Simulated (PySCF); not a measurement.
Cl2O2W (SMILES [O]=[W](=[O])([Cl])[Cl]), singlet, geometry from GFN2-xTB (such geometries of metal compounds can be far from the true shape) (core potentials on W); TPSS/def2-SV(P) (PySCF).

Starting point, a job that works:

Here is a job for PySCF.
```python
from pyscf import gto, scf, dft

mol = gto.M(
    atom='''
W     0.220708   -0.043837    0.072484
O     1.421067   -0.597577   -0.956774
O     0.715303    0.173252    1.658394
Cl   -0.535690    1.843740   -0.688017
Cl   -1.430390   -1.453238    0.042322
''',
    basis='def2-sv(p)',
    ecp={'W': 'def2-sv(p)'},
    charge=0,
    spin=0,
    verbose=4,
)

mf = dft.RKS(mol)
mf.xc = 'tpss'
mf.kernel()
```

It converges to -1137.78043 Eh.

Edit:
```diff
     atom='''
-W     0.220708   -0.043837    0.072484
-O     1.421067   -0.597577   -0.956774
-O     0.715303    0.173252    1.658394
-Cl   -0.535690    1.843740   -0.688017
-Cl   -1.430390   -1.453238    0.042322
+W     0.22070827   -0.04383696    0.07248437
+O     1.42106711   -0.59757683   -0.95677366
+O     0.71530292    0.17325209    1.65839413
+Cl   -0.53569036    1.84374011   -0.68801677
+Cl   -1.43039034   -1.45323815    0.04232223
+Cl   -1.43039034   -1.45323815    0.04232223
 ''',
```

### Question
What does the program do after this edit?

### Answer
The line of atom 5 was pasted twice. The program stops before any SCF cycle: `RuntimeError: Electron number 81 and spin 0 are not consistent`.

Edit:
```diff
 ''',
-    basis='def2-sv(p)',
-    ecp={'W': 'def2-sv(p)'},
+    basis='6-311g**',
     charge=0,
```

### Question
Predict the outcome of the edited job.

### Answer
6-311G** has no functions for one of the elements. The program stops before any SCF cycle: `pyscf.lib.exceptions.BasisNotFoundError: Basis set not found for W in 6-311g**`.

Edit:
```diff
 mf.xc = 'tpss'
+mf.max_cycle = 4
 mf.kernel()
```

### Question
What does the program do after this edit?

### Answer
max_cycle is too small for the SCF. The run doesn't converge: `SCF not converged.`.

Edit:
```diff
 mf.xc = 'tpss'
+mf.disp = 'd3-bj'
 mf.kernel()
```

### Question
What does the program do after this edit?

### Answer
The dispersion key is misspelt. The program stops before any SCF cycle: `ValueError: Unknown dispersion version d3-bj.`.
